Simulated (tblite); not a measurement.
Parent: `[CH3:1][O:2][C:3]1=[C:4]([CH3:5])[Si@@H:6]([F:7])[SiH2:8]1` with C1–O2–C3–C4 -179°, C4H9FOSi2.

Structures optimised with GFN2-xTB, isolated species. One conformer each, not checked by frequencies here.

| coordinate of the parent | value |
| --- | --- |
| C1–O2 | 1.403 Å |
| O2–C3 | 1.359 Å |
| C3=C4 | 1.356 Å |
| C4–C5 | 1.491 Å |
| C4–Si6 | 1.891 Å |
| Si6–F7 | 1.627 Å |
| Si6–Si8 | 2.315 Å |
| C3–Si8 | 1.914 Å |
| C1–O2–C3 | 116.0° |
| O2–C3–C4 | 123.2° |
| O2–C3–Si8 | 131.4° |
| C4–C3–Si8 | 105.5° |
| C3–C4–C5 | 125.9° |
| C3–C4–Si6 | 103.7° |
| C5–C4–Si6 | 130.4° |
| C4–Si6–F7 | 113.5° |
| C4–Si6–Si8 | 76.5° |
| F7–Si6–Si8 | 116.9° |
| C3–Si8–Si6 | 74.3° |

Q: How does the shared frame change in `[CH3:1][O:2][C:3]1=[C:4]([CH3:5])[SiH2:6][SiH2:7]1` with C1–O2–C3–C4 180°, C4H10OSi2? Atoms pair as C1 = C1, O2 = O2, C3 = C3, C4 = C4, C5 = C5, Si6 = Si6, Si8 = Si7 (parent first).

A: 
| parent | relative | value in the relative | change |
| --- | --- | --- | --- |
| C1–O2 | C1–O2 | 1.402 Å | -0.001 |
| O2–C3 | O2–C3 | 1.363 Å | +0.004 |
| C3=C4 | C3=C4 | 1.353 Å | -0.003 |
| C4–C5 | C4–C5 | 1.491 Å | 0.000 |
| C4–Si6 | C4–Si6 | 1.892 Å | +0.001 |
| Si6–Si8 | Si6–Si7 | 2.325 Å | +0.010 |
| C3–Si8 | C3–Si7 | 1.909 Å | -0.005 |
| C1–O2–C3 | C1–O2–C3 | 115.9° | -0.1 |
| O2–C3–C4 | O2–C3–C4 | 123.2° | 0.0 |
| O2–C3–Si8 | O2–C3–Si7 | 131.5° | +0.1 |
| C4–C3–Si8 | C4–C3–Si7 | 105.3° | -0.2 |
| C3–C4–C5 | C3–C4–C5 | 126.1° | +0.2 |
| C3–C4–Si6 | C3–C4–Si6 | 104.3° | +0.6 |
| C5–C4–Si6 | C5–C4–Si6 | 129.6° | -0.8 |
| C4–Si6–Si8 | C4–Si6–Si7 | 75.9° | -0.6 |
| C3–Si8–Si6 | C3–Si7–Si6 | 74.5° | +0.2 |

Of the parent's bonds, Si6–Si8 changes most (+0.010 Å).

Q: How does the shared frame change in `[CH3:1][O:2][C:3]1=[C:4]([SiH3:5])[Si@@H:6]([F:7])[SiH2:8]1` with C1–O2–C3–C4 -177°, C3H9FOSi3? Atoms pair as C1 = C1, O2 = O2, C3 = C3, C4 = C4, Si6 = Si6, F7 = F7, Si8 = Si8 (parent first).

A: 
| parent | relative | value in the relative | change |
| --- | --- | --- | --- |
| C1–O2 | C1–O2 | 1.405 Å | +0.002 |
| O2–C3 | O2–C3 | 1.352 Å | -0.007 |
| C3=C4 | C3=C4 | 1.359 Å | +0.003 |
| C4–Si6 | C4–Si6 | 1.894 Å | +0.003 |
| Si6–F7 | Si6–F7 | 1.626 Å | -0.001 |
| Si6–Si8 | Si6–Si8 | 2.316 Å | +0.001 |
| C3–Si8 | C3–Si8 | 1.918 Å | +0.004 |
| C1–O2–C3 | C1–O2–C3 | 116.7° | +0.7 |
| O2–C3–C4 | O2–C3–C4 | 121.9° | -1.3 |
| O2–C3–Si8 | O2–C3–Si8 | 131.7° | +0.3 |
| C4–C3–Si8 | C4–C3–Si8 | 106.4° | +0.9 |
| C3–C4–Si6 | C3–C4–Si6 | 102.7° | -1.0 |
| C4–Si6–F7 | C4–Si6–F7 | 113.6° | +0.1 |
| C4–Si6–Si8 | C4–Si6–Si8 | 77.1° | +0.6 |
| F7–Si6–Si8 | F7–Si6–Si8 | 116.4° | -0.5 |
| C3–Si8–Si6 | C3–Si8–Si6 | 73.8° | -0.5 |

Of the parent's bonds, O2–C3 changes most (-0.007 Å). Bonds of the relative outside the shared frame: C4–Si5 1.875 Å. Point group C1 → C1.

Q: How does the shared frame change in `[CH3:1][CH2:2][CH2:3][O:4][C:5]1=[C:6]([CH3:7])[Si@H:8]([F:9])[SiH2:10]1` with C1–C2–C3–O4 179°, C2–C3–O4–C5 158°, C3–O4–C5–C6 173°, C6H13FOSi2? Atoms pair as C1 = C3, O2 = O4, C3 = C5, C4 = C6, C5 = C7, Si6 = Si8, F7 = F9, Si8 = Si10 (parent first).

A: 
```json
{"parent": "C1–O2", "relative": "C3–O4", "value in the relative": "1.409 Å", "change": "+0.006"}
{"parent": "O2–C3", "relative": "O4–C5", "value in the relative": "1.355 Å", "change": "-0.004"}
{"parent": "C3=C4", "relative": "C5=C6", "value in the relative": "1.356 Å", "change": "0.000"}
{"parent": "C4–C5", "relative": "C6–C7", "value in the relative": "1.491 Å", "change": "0.000"}
{"parent": "C4–Si6", "relative": "C6–Si8", "value in the relative": "1.889 Å", "change": "-0.002"}
{"parent": "Si6–F7", "relative": "Si8–F9", "value in the relative": "1.628 Å", "change": "+0.001"}
{"parent": "Si6–Si8", "relative": "Si8–Si10", "value in the relative": "2.313 Å", "change": "-0.002"}
{"parent": "C3–Si8", "relative": "C5–Si10", "value in the relative": "1.915 Å", "change": "+0.001"}
{"parent": "C1–O2–C3", "relative": "C3–O4–C5", "value in the relative": "117.1°", "change": "+1.1"}
{"parent": "O2–C3–C4", "relative": "O4–C5–C6", "value in the relative": "123.1°", "change": "-0.1"}
{"parent": "O2–C3–Si8", "relative": "O4–C5–Si10", "value in the relative": "131.6°", "change": "+0.2"}
{"parent": "C4–C3–Si8", "relative": "C6–C5–Si10", "value in the relative": "105.3°", "change": "-0.2"}
{"parent": "C3–C4–C5", "relative": "C5–C6–C7", "value in the relative": "125.8°", "change": "-0.1"}
{"parent": "C3–C4–Si6", "relative": "C5–C6–Si8", "value in the relative": "103.8°", "change": "+0.1"}
{"parent": "C5–C4–Si6", "relative": "C7–C6–Si8", "value in the relative": "130.4°", "change": "0.0"}
{"parent": "C4–Si6–F7", "relative": "C6–Si8–F9", "value in the relative": "113.3°", "change": "-0.2"}
{"parent": "C4–Si6–Si8", "relative": "C6–Si8–Si10", "value in the relative": "76.5°", "change": "0.0"}
{"parent": "F7–Si6–Si8", "relative": "F9–Si8–Si10", "value in the relative": "117.0°", "change": "+0.1"}
{"parent": "C3–Si8–Si6", "relative": "C5–Si10–Si8", "value in the relative": "74.4°", "change": "+0.1"}
```

Of the parent's bonds, C1–O2 changes most (+0.006 Å). Bonds of the relative outside the shared frame: C1–C2 1.522, C2–C3 1.525 Å. Point group C1 → C1.

Q: How does the shared frame change in `[CH3:1][O:2][C@@H:3]1[SiH2:4][Si@H:5]([F:6])[C@H:7]1[CH3:8]` with C1–O2–C3–Si4 -174°, C4H11FOSi2? Atoms pair as C1 = C1, O2 = O2, C3 = C3, C4 = C7, C5 = C8, Si6 = Si5, F7 = F6, Si8 = Si4 (parent first).

A: 
```
    parent    relative  value in the relative  change
     C1–O2       C1–O2                1.403 Å   0.000
     O2–C3       O2–C3                1.416 Å  +0.057
     C3=C4       C3–C7                1.562 Å  +0.206
     C4–C5       C7–C8                1.523 Å  +0.032
    C4–Si6      C7–Si5                1.933 Å  +0.042
    Si6–F7      Si5–F6                1.626 Å  -0.001
   Si6–Si8     Si5–Si4                2.320 Å  +0.005
    C3–Si8      C3–Si4                1.942 Å  +0.028
  C1–O2–C3    C1–O2–C3                 114.8°    -1.2
  O2–C3–C4    O2–C3–C7                 114.4°    -8.8
 O2–C3–Si8   O2–C3–Si4                 108.3°   -23.1
 C4–C3–Si8   C7–C3–Si4                 101.9°    -3.6
  C3–C4–C5    C3–C7–C8                 113.2°   -12.7
 C3–C4–Si6   C3–C7–Si5                 100.5°    -3.2
 C5–C4–Si6   C8–C7–Si5                 116.5°   -13.9
 C4–Si6–F7   C7–Si5–F6                 111.2°    -2.3
C4–Si6–Si8  C7–Si5–Si4                  79.3°    +2.8
F7–Si6–Si8  F6–Si5–Si4                 118.0°    +1.1
C3–Si8–Si6  C3–Si4–Si5                  77.9°    +3.6
```

Of the parent's bonds, C3–C4 changes most (+0.206 Å). Point group C1 → C1.

These are computed values.

Run times: 5 timed runs behind this (GFN2-xTB geometry optimisation; inputs of 17 to 23 atoms) took 2.2 to 3.1 s of wall time each (median 2.4 s), on one thread of Arm Neoverse N1. The hosts were shared with other jobs.
